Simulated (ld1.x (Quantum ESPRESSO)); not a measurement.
How hard is this neptunium TM potential?

ld1.x (Quantum ESPRESSO) 7.5 input, shortened:

```
&input
   title='Np', zed=93., rel=1, dft='PBE', iswitch=3,
   config='[Rn] 5f4 6d1 7s1 7p0'
 /
 &inputp
   pseudotype=2, tm=.true., lloc=0,
   nlcc=.true., rcore=1.00
 /
4
6P  2  1   6.00   0.00  1.70  1.70  0.0
6D  3  2   1.00   0.00  2.30  2.30  0.0
5F  4  3   4.00   0.00  1.05  1.05  0.0
7S  1  0   1.00   0.00  2.60  2.60  0.0
 &test
   configts(1)='5f4 6p6 6d1 7s1 7p0'
 /
```

The pseudo-atom Hamiltonian at the reference potential is diagonalised in spherical Bessel functions j_l(qr) that vanish at 20 bohr, with q² up to the cutoff. All-electron valence levels (Ry): 6p -2.2171, 7p -0.3952, 6d -0.5803, 5f -0.7656, 7s -0.6942.

Problem. How do the lowest levels (Ry) of each channel move with the cutoff, and are there ghosts?

Solution.

```csv
cutoff (Ry),p #1,p #2,p #3,d #1,f #1,f #2,s #1,Σ f·Δε (mRy)
8,-2.1017,-0.3685,-0.1188,-0.5735,-0.0821,0.0130,-0.6843,3443.3
18,-2.1759,-0.3715,-0.1196,-0.5798,-0.0823,0.0127,-0.6931,2982.5
30,-2.2131,-0.3719,-0.1197,-0.5803,-0.0831,0.0111,-0.6938,2754.9
50,-2.2163,-0.3720,-0.1197,-0.5803,-0.0960,-0.0200,-0.6942,2683.5
70,-2.2171,-0.3720,-0.1197,-0.5803,-0.4579,-0.0770,-0.6942,1231.3
110,-2.2172,-0.3720,-0.1197,-0.5803,-0.7316,-0.0788,-0.6942,135.4
160,-2.2172,-0.3720,-0.1197,-0.5803,-0.7641,-0.0789,-0.6942,5.4
260,-2.2172,-0.3720,-0.1197,-0.5803,-0.7654,-0.0789,-0.6942,0.2
400,-2.2172,-0.3720,-0.1197,-0.5803,-0.7655,-0.0789,-0.6942,0.0
```

Result: no extra level below or beside the all-electron valence levels (p, d, f, s tested); 10 mRy is reached at 160 Ry and 1 mRy at 200 Ry.

3 of 7 tests not solved or not reliable.

Run time: the calculation behind this took 1.9 s of wall time on one thread (processor not recorded).
